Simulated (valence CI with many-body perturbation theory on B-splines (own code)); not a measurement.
**Questions on Ac76+**

Calculated by configuration interaction combined with many-body perturbation theory (CI+MBPT): three valence electrons over a frozen Dirac-Fock core [Ne], radial functions for each j: 11 s, 11 p, 10 d, 8 f, 5 g, 2 h, with the one-electron correlation potential Σ1 (screened to all orders), the two-electron term Σ2, the three-electron term Σ3, Breit, model QED; selected single and double excitations, second order for the rest, scaled by the run's own slope (own B-spline code, finite nucleus).

The last digits are not significant, and no measured levels were compared; by estimate large intervals hold to a few tenths of a per cent, small ones and those within an open d or f shell to about a per cent.

Levels are named by their leading jj configuration (3d3/2^4 stands for four electrons in 3d with j = 3/2), which in mixed levels can hold well under half, so a name can repeat and another be missing.

Rates and lifetimes use the calculated energies. Strong lines usually hold to 10 to 20 %, long lifetimes can be off by a factor of two.

(1) What is the ground level?

(2) What is the ionisation energy?

(3) How well does LS coupling describe the low levels?

(4) Where does the other parity begin?

(5) Among levels below 5212.6 eV, which E1 lines absorb most strongly from the ground level?

(6) Name the longest-lived excited levels whose lifetime is computed, and their main decay.

Answers

(1) (3s^2 3p1/2) J=1/2, composition 100 % 3s2.3p 2P°, g = 0.636.

(2) 10666 eV; NIST lists 10660 ± 110 eV (theoretical).

(3) Among the lowest 20 levels the leading LS term, summed over configurations, holds 59 % on average. For single configurations the figures are 56 % in LS and 93 % in jj coupling. Terms mix most in the J = 3/2 level at 1363.9 eV, where the leading one holds 34 %.

(4) At (3s 3p1/2^2) J=1/2, 229.1 eV.

(5) to (3s^2 3d3/2) J=3/2 at 1.039 nm, f = 0.674; to (3s 3p1/2 3p3/2) J=1/2 at 1.084 nm, f = 0.267; to (3s 3p1/2 4p1/2) J=3/2 at 0.2420 nm, f = 0.194.

(6) (3s 3p3/2 3d5/2) J=9/2 at 2430.9 eV lives 302 ps, mostly by M1 to (3s 3p1/2 3d5/2) J=7/2; (3s^2 3p3/2) J=3/2 at 893.1 eV lives 136 ps, mostly by E1 to (3s 3p1/2^2) J=1/2.

Time and hardware: the run behind this took 70 s (wall time) on one thread of Intel Xeon Platinum 8488C (Sapphire Rapids). The host was shared, so the time is rough.
